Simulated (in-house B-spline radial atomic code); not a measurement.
Response of the lawrencium ion Lr⁺ as one setting changes: the share of exact exchange in a PBE hybrid. A dash marks a strongly mixed or unbound state. Computed with an all-electron radial atomic-structure program (B-spline basis): linear response of the closed shell [Rn] 5f14 7s2 with the functional's adiabatic kernel; scalar-relativistic (spin-free one-electron X2C), finite nucleus, no spin-orbit coupling, no double excitations, S, P, D and F terms only; shells from n = 5 respond. Only terms of natural parity with L up to 3 were computed.

Spin-orbit coupling is strong here, so these LS terms don't match observed levels.

```csv
share of exact exchange in a PBE hybrid,lowest 1P (eV),"lowest 3P, Tamm-Dancoff (eV)",minus highest occupied level (eV),α (bohr³)
0,7s → 7p 5.956,7s → 7p 4.735,11.387,50.22
0.1,7s → 7p 5.905,7s → 7p 4.667,11.649,51.2
0.2,7s → 7p 5.853,7s → 7p 4.598,11.909,52.22
0.3,7s → 7p 5.801,7s → 7p 4.529,12.169,53.28
0.4,7s → 7p 5.747,7s → 7p 4.460,12.427,54.38
0.5,?,?,?,?
0.6,7s → 7p 5.638,7s → 7p 4.321,12.938,56.68
0.7,7s → 7p 5.583,7s → 7p 4.251,13.192,57.9
0.8,7s → 7p 5.527,7s → 7p 4.181,13.444,59.15
0.9,?,?,?,?
1,7s → 7p 5.413,7s → 7p 4.042,13.943,61.79
```

Problem. What belongs in the row for 0.5?

Solution. lowest 1P (eV): 7s → 7p 5.693; lowest 3P, Tamm-Dancoff (eV): 7s → 7p 4.390; minus highest occupied level (eV): 12.683; α (bohr³): 55.51.

Problem. What belongs in the row for 0.9?

Solution. lowest 1P (eV): 7s → 7p 5.470; lowest 3P, Tamm-Dancoff (eV): 7s → 7p 4.112; minus highest occupied level (eV): 13.694; α (bohr³): 60.45.

Timing: 11 timed runs behind this took 2.2 to 4.4 s of wall time each (median 3.3 s), on one thread of Intel Xeon Platinum 8488C (Sapphire Rapids). The hosts were shared with other jobs, which can slow a run.
